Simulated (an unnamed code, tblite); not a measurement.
Removing and adding an electron: In(AsMe3)H3 (C3H12AsIn). The state is a singlet with charge 0. Geometry: PBE-D4/def2-SVP. The unnamed code, gas phase; energy differences of separate SCF runs; the oxidised species was run as a doublet alone; the reduced species was run as a doublet alone.

```xyz
17

In   -2.1959    1.7746    0.0344
As   -0.0118    0.0083    0.0071
C    -0.1146   -1.4991   -1.2461
C     1.7348    0.7706   -0.4636
C     0.4216   -0.9220    1.6805
H     0.7959   -2.1270   -1.1850
H    -0.2281   -1.1038   -2.2739
H    -1.0059   -2.1090   -1.0032
H     1.6694    1.2243   -1.4713
H     1.9877    1.5654    0.2644
H     2.5218   -0.0089   -0.4550
H     0.6397   -0.1713    2.4642
H    -0.4558   -1.5177    1.9979
H     1.2970   -1.5876    1.5469
H    -3.3757    0.6337    0.6534
H    -2.1815    2.1206   -1.6857
H    -1.4985    2.9488    1.1349
```

In the def2 sets In takes a core potential; there is no spin–orbit coupling. The xTB rows come from tblite. HOMO above LUMO, or a gap near zero within one spin, warns that the state may not be the lowest or that an electron is smeared out.

```
             level  −HOMO (eV)  vertical IE (eV)  −LUMO (eV)  vertical EA (eV)  HOMO–LUMO gap (eV)  IE − EA (eV)                                     remarks
          GFN2-xTB       10.69             13.06        4.63                 –                6.06             –                                           –
  PBE-D4/def2-TZVP        6.12              8.78        0.63                 –                5.49             –  gap within one spin near zero (+1 doublet)
 PBE0-D4/def2-TZVP        7.26              9.11       -0.09                 –                7.35             –                                           –
PBE0-D4/def2-TZVPD        7.26                 –        0.23             -0.62                7.04             –                HOMO above zero (-1 doublet)
```

Estimate the rows for GFN1-xTB, PBE-D4/def2-TZVPD, BLYP-D4/def2-TZVPD.


```
             level  −HOMO (eV)  vertical IE (eV)  −LUMO (eV)  vertical EA (eV)  HOMO–LUMO gap (eV)  IE − EA (eV)                       remarks
          GFN1-xTB       11.40             13.67        5.55              3.41                5.85         10.27                             –
 PBE-D4/def2-TZVPD        6.13                 –        0.85             -0.43                5.28             –  HOMO above zero (-1 doublet)
BLYP-D4/def2-TZVPD        6.05                 –        0.82             -0.44                5.23             –  HOMO above zero (-1 doublet)
```

Run but left out: BLYP-D4/def2-TZVP (charge +1 doublet: an occupied level 0.00 eV above an empty one).   A HOMO above zero means that the electron is unbound at that level or that self-interaction error raises the level; the energy of removing that electron tells which. Raw xTB energy differences between charge states are shifted by several eV; the methods need an empirical correction for them. A negative affinity means that the extra electron isn't bound; its size then hangs on the basis.

Wall time of the runs with 17 atoms in the input: PBE-D4/def2-TZVP single point in the unnamed code (2 runs), 4 to 9.5 s each on 4 threads; BLYP-D4/def2-TZVPD single point in the unnamed code (2 runs), 7.5 to 20 s each on 4 threads; PBE-D4/def2-TZVPD single point in the unnamed code (2 runs), 6.5 to 34 s each on 4 threads; PBE0-D4/def2-TZVP single point in the unnamed code (2 runs), 11 to 67 s each on 4 threads; PBE0-D4/def2-TZVPD single point in the unnamed code (2 runs), 12 to 77 s each on 4 threads. They ran on Arm Neoverse V1. Each time covers all that its run computed. The hosts were shared, so the times are rough. The unnamed code was a development build.
